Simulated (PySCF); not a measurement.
# Ce(Cp)3 at several levels of theory

Computed with PySCF 2.14.0 (density fitting, no spin-orbit coupling) at the geometry relaxed with B3LYP:

```xyz
31
Ce(Cp)3 (singlet in the valence; each metal's 4f electrons, 1 of them, lie in its core potential, out of spins and levels)
Ce    0.0000    0.0000    0.0000
C     2.6121   -1.2142    0.0000
C     2.5914   -0.3812   -1.1471
C     2.5877    0.9741   -0.7076
C     2.5877    0.9741    0.7076
C     2.5914   -0.3812    1.1471
H     2.6464   -2.3028    0.0000
H     2.6390   -0.7184   -2.1842
H     2.6151    1.8550   -1.3495
H     2.6151    1.8550    1.3495
H     2.6390   -0.7184    2.1842
C    -0.2546    2.8693    0.0000
C    -0.9656    2.4348   -1.1471
C    -2.1375    1.7540   -0.7076
C    -2.1375    1.7540    0.7076
C    -0.9656    2.4348    1.1471
H     0.6711    3.4432    0.0000
H    -0.6973    2.6446   -2.1842
H    -2.9141    1.3373   -1.3495
H    -2.9141    1.3373    1.3495
H    -0.6973    2.6446    2.1842
C    -2.3576   -1.6551    0.0000
C    -1.6258   -2.0536   -1.1471
C    -0.4502   -2.7281   -0.7076
C    -0.4502   -2.7281    0.7076
C    -1.6258   -2.0536    1.1471
H    -3.3175   -1.1404    0.0000
H    -1.9417   -1.9262   -2.1842
H     0.2989   -3.1923   -1.3495
H     0.2989   -3.1923    1.3495
H    -1.9417   -1.9262    2.1842
```

```csv
level,basis,state,HOMO (eV),gap (eV),charge on Ce1 (e),population of f-type functions on Ce1 (polarisation alone where 4f lies in the core),dipole about the centre of mass (D),largest force component (eV/Å)
B3LYP,"Ce lcecp-1-SVP with ECP47, C def2-SVP, H def2-SVP",singlet,-5.62,3.83,0.68,0.05,0.00,0.01
TPSSh,the same,singlet,-5.29,3.48,0.81,0.05,0.00,0.09
HF,the same,singlet,-7.64,8.80,1.38,0.05,0.00,0.39
PBE0,the same,singlet,-5.87,4.30,0.88,0.05,0.00,0.25
PBE0,"Ce def2-SVP with ECP28, C def2-SVP, H def2-SVP",doublet,-5.95,4.52,0.84,1.19,0.13,0.35
```

In the lcecp rows the 4f levels are missing from HOMO and gap, and the state counts the valence alone.

HOMO and gap are taken over both spins. Charges are Mulliken's, which hang on the basis. The relaxation used the grid (50, 194), these runs (75, 302) or, all-electron (x2c bases, spin-free X2C Hamiltonian), (99, 590).

What does M06-L with Ce lcecp-1-SVP with ECP47, C def2-SVP, H def2-SVP give here?

state singlet, HOMO (eV) -5.13, gap (eV) 3.14, charge on Ce1 (e) 1.06, population of f-type functions on Ce1 (polarisation alone where 4f lies in the core) 0.04, dipole about the centre of mass (D) 0.01, largest force component (eV/Å) 0.25. Time: 56 s on 8 threads of Arm Neoverse V2 (shared host), from an already converged density.

In the first row's basis the gap widens with exact exchange: 3.1 eV for M06-L (none); 3.5 to 4.3 eV for TPSSh, B3LYP, PBE0 (a fixed share); 8.8 eV for Hartree–Fock (rising or full at long range).

No frequency check is given that shows the relaxed geometry to be a minimum. An lcecp potential fixes the number of 4f electrons, so in runs with it no electron can move into or out of that shell.

Rows with open f shells in the valence may stand above their lowest state, and their gaps can end on f levels.
